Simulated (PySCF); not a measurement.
Here is a job for PySCF. The molecule is a boron isocyanate whose terminal C–O bond has been pulled far apart, and it is run as a closed-shell singlet.
```python
from pyscf import gto, scf, mcscf
import numpy

mol = gto.Mole()
mol.atom = '''
    B     0.88220237    0.46070723    0.14584955
    N    -0.26367344   -0.42372177    0.10089282
    C    -1.35831183   -0.78155806   -0.18808291
    O    -3.87340381   -1.80735920   -0.74918916
    O     0.87091585    1.65742213   -0.46350945
    H     0.07543134    1.90567153   -0.93027289
    O     1.98108421    0.07970981    0.80986509
    H     1.94327600   -0.77906088    1.22744523
'''
mol.basis = '6-31g'
mol.verbose = 4
mol.build()

mf = scf.RHF(mol)
mf.kernel()
mc = mcscf.CASCI(mf, 2, 2)
mc.fix_spin_(ss=0.0)
mc.kernel()
occ = numpy.linalg.eigvalsh(mc.fcisolver.make_rdm1(mc.ci, mc.ncas, mc.nelecas))[::-1]
ss = mc.fcisolver.spin_square(mc.ci, mc.ncas, mc.nelecas)[0]
print('natural occupations', occ.round(4), ' <S^2>', round(ss, 4))
```

**Question.** What does this run give for the nuclear repulsion energy, SCF-reference HOMO-LUMO gap, SCF-reference HOMO energy, natural occupations of the active orbitals, SCF-reference Mulliken (on the basis functions themselves) charges in atom order, total energy?

**Answer.** 
```yaml
nuclear_repulsion_energy: 175.4276 Eh
SCF-reference HOMO-LUMO gap: 14.73 eV
SCF-reference HOMO energy: -13.90 eV
natural_occupations_of_the_active_orbitals: 2.00, 0.00
SCF-reference Mulliken (on the basis functions themselves) charges in atom order: B1 1.11, N2 -0.77, C3 0.29, O4 -0.02, O5 -0.74, H6 0.43, O7 -0.74, H8 0.43
total_energy: -342.5466 Eh
```

The active space holds only the HOMO and LUMO of the closed-shell reference. Its nearly whole occupations therefore don't show that the stretched molecule is single-reference, nor that this closed-shell state is its ground state.
